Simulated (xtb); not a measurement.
Species: C3H5N, SMILES `CCC#N` (charge 0, multiplicity 1).

Give a relaxed geometry from xtb 6.7.1 with GFN2-xTB.

This is not unique; one that fits is the end point of this relaxation (other conformers can exist; outside a Z-matrix the atoms follow the SMILES, hydrogens last).
Z-matrix (Å, degrees):
```
C
H 1 1.0939
H 1 1.0939 2 108.41
C 1 1.4413 2 108.27 3 117.24
N 4 1.1430 2 150.19 1 -178.69
C 1 1.5301 2 110.45 3 -121.15
H 6 1.0874 1 109.92 2 59.96
H 6 1.0877 7 108.71 1 121.08
H 6 1.0877 7 108.71 8 117.85
```
